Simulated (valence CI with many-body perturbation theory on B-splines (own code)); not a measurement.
Questions on Po IV

Calculated by relativistic CI+MBPT: three valence electrons over a frozen Dirac-Fock core [Xe] 4f14 5d10, radial functions for each j: 11 s, 11 p, 9 d, 7 f, 5 g, 2 h, 1 i, with the one-electron correlation potential Σ1, the two-electron term Σ2, the three-electron term Σ3, Breit, model QED; selected CI, second order for the rest, scaled by the run's own slope (own B-spline code, finite nucleus).

No measured spectrum was set against this ion. As an estimate, levels hold to about 250 cm⁻¹ or 0.2 % of their energy and the worst to 1 %, as in measured heavy ions of charge 2 to 7; those with d or f electrons hold less well. Core correlation moves these levels by up to 10000 cm⁻¹, and in measured spectra 5 to 20 % of such shifts remained as error; rates that hang on mixing are uncertain with them. The list stops below the first excitations out of the core.

Names give the largest LS component (configuration and term), which can be under half, so a name can repeat, a term be missing and a line seem to break the LS rules; names also repeat where a configuration has a term twice.

Rates and lifetimes use the calculated energies. Strong lines usually hold to 10 to 20 %, long lifetimes can be off by a factor of two.

Problem. What is the ground level?

Solution. 6s2.6p 2P°_1/2, composition 98 % 6s2.6p 2P°, g = 0.666.

Problem. How is the term 2P° of the ground level split?

Solution. J = 1/2 at 0.0, J = 3/2 at 28362 cm⁻¹.

Problem. Where does the other parity begin?

Solution. At 6s.6p2 4P_1/2, 81877 cm⁻¹.

Problem. Among levels below 199762 cm⁻¹, which E1 lines absorb most strongly from the ground level?

Solution. to 6s2.6d 2D_3/2 at 72.64 nm, f = 1.67; to 6s.6p2 2P_1/2 at 77.86 nm, f = 0.720; to 6s.6p2 2D_3/2 at 84.44 nm, f = 0.110.

Problem. How well does LS coupling describe the low levels?

Solution. Among the lowest 17 levels the leading LS term, summed over configurations, holds 88 % on average. For single configurations the figures are 80 % in LS and 84 % in jj coupling. Terms mix most in the J = 5/2 level at 107961 cm⁻¹, where the leading one holds 60 %.

Cost: the run behind this took 1.9 min of wall time on one thread of Intel Xeon at 2.3 GHz. The host was shared with other jobs, which can slow a run.
